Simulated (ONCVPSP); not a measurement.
# How hard is this Th (Z = 90) ONCV potential?

Th (Z = 90), optimised norm-conserving Vanderbilt (ONCV), made with ONCVPSP 4.0.1 (PBE, scalar-relativistic). Core [Xe] 4f14 5d10, reference 6s2 6p6 6d2 7s1.75 7p0.25. Waves: 6s+7s: rc 2.60 bohr, ncon 4, nbas 9, qcut 4.8 1/bohr, 2 projectors; 6p+7p: rc 2.55 bohr, ncon 4, nbas 8, qcut 6.4 1/bohr, 2 projectors; 6d: rc 4.00 bohr, ncon 5, nbas 10, qcut 4.5 1/bohr, 3 projectors, debl 3 Ha; f scattering state at 0.38 Ha: rc 3.65 bohr, ncon 3, nbas 7, qcut 2.9 1/bohr, 2 projectors, debl 1.7 Ha. Local part: polynomial inside 2.35 bohr (lpopt 4, dvloc0 2 Ha). Core correction: Teter function, fcfact 1.75, rcfact 1.4.

In the f channel the program set the typed energies aside and used -0.152, 1.548 Ha.

Problem. For each optimised wave give the share of its norm inside rc, the residual kinetic energy above qcut (Ha) and the cutoffs (Ha) for errors of 10, 1, 0.1 and 0.01 mHa per electron.

Solution.

```json
{"wave": "6s", "norm inside rc": "0.972", "residual KE": "1.9e-06", "10 mHa": "5.5", "1 mHa": "7.8", "0.1 mHa": "9.3", "0.01 mHa": "10.9"}
{"wave": "7s", "norm inside rc": "0.113", "residual KE": "4.4e-06", "10 mHa": "4.6", "1 mHa": "7.6", "0.1 mHa": "9.4", "0.01 mHa": "11.3"}
{"wave": "6p", "norm inside rc": "0.867", "residual KE": "1.8e-08", "10 mHa": "7.9", "1 mHa": "11.3", "0.1 mHa": "13.8", "0.01 mHa": "15.8"}
{"wave": "7p", "norm inside rc": "0.035", "residual KE": "3.5e-09", "10 mHa": "2.5", "1 mHa": "8.7", "0.1 mHa": "12.2", "0.01 mHa": "14.7"}
{"wave": "6d", "norm inside rc": "0.792", "residual KE": "1.3e-09", "10 mHa": "3.3", "1 mHa": "4.6", "0.1 mHa": "5.7", "0.01 mHa": "6.6"}
{"wave": "d projector 2", "norm inside rc": "0.248", "residual KE": "1.6e-05", "10 mHa": "5.5", "1 mHa": "7.7", "0.1 mHa": "9.1", "0.01 mHa": "15.4"}
{"wave": "d projector 3", "norm inside rc": "0.153", "residual KE": "7.1e-04", "10 mHa": "7.9", "1 mHa": "9.8", "0.1 mHa": "13.8", "0.01 mHa": "36.0"}
{"wave": "f projector 1", "norm inside rc": "0.976", "residual KE": "4.5e-02", "10 mHa": "11.4", "1 mHa": "22.4", "0.1 mHa": "47.2", "0.01 mHa": "104.5"}
{"wave": "f projector 2", "norm inside rc": "0.251", "residual KE": "6.9e-01", "10 mHa": "20.9", "1 mHa": "35.6", "0.1 mHa": "78.8", "0.01 mHa": "not reached"}
```

The occupied waves need 11 Ha and 14 Ha for 1 and 0.1 mHa. The cutoffs count occupied waves only; projector 2 of the f channel, the hardest unoccupied one, needs 36 Ha at the loose tolerance. Its largest configuration-test error is +865 meV.

Run time: the ONCVPSP run behind this took 12 s of wall time on one thread (processor not recorded).
